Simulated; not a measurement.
Consider the formal exchange of groups at a C–C bond: `O=C(CC(=O)C(F)(F)F)c1ccccc1` + `CCC` → `CC(C)C(=O)CC(=O)c1ccccc1` + `FC(F)F`.

Calculated with an electronic-structure code (gas phase, PBE0-D4/def2-TZVP geometries, no zero-point term in ΔE). CCSD(T)/CBS adds triple-zeta CCSD(T) − MP2 to the extrapolated MP2 energy (def2 sets, frozen cores). This one scheme is used for every species. DFT in def2-TZVPP. B3LYP here is the variant with VWN-RPA as its local correlation; programs differ in this. HSE06 is defined as in plane-wave codes. One conformer a species, not always the lowest.

| level | ΔE (kJ/mol) |
| --- | --- |
| B3LYP-D4 | -37.1 |
| r2SCAN0-D4 | -35.7 |
| HSE06-D4 | -37.8 |
| CAM-B3LYP-D4 | -34.0 |
| revPBE | -28.1 |
| B3LYP | -27.6 |
| r2SCAN0 | -32.6 |
| CCSD/CBS(def2) | -35.4 |

Task: What does CCSD(T)/CBS give? (Estimate.)

Result: Computed: -37.8 kJ/mol. The listed levels differ from it by 0.7, 2.1, 0.0, 3.8, 9.7, 10.2, 5.2, 2.4 kJ/mol.

Largest T1 diagnostic among the species: 0.013.

At CCSD(T), def2-SVP lies +8.8 kJ/mol from the extrapolated value and def2-TZVPP +0.7 kJ/mol. From BLYP to BHLYP (50 % exact exchange), in def2-TZVPP and without D4, ΔE moves by −3.3 kJ/mol.

CCSD(T)/CBS has its own doubt, a few kJ/mol and more with outer-core shells, so smaller differences from it don't rank the levels.

Wall times of runs on species here (5 to 28 atoms): PBE0-D4/def2-TZVPP single point (4 runs), 0.65 to 3.7 s each on 2 to 11 threads, plus one NVIDIA H100 GPU for 2 of the runs; CCSD(T)/def2-TZVPP single point (4 runs), 4.3 s to 2.1 min each on 2 to 11 threads, plus one NVIDIA H100 GPU for 2 of the runs. They ran on AMD EPYC 7R13 or Arm Neoverse V2 (where recorded). Some hosts were shared, and the program was a development build.
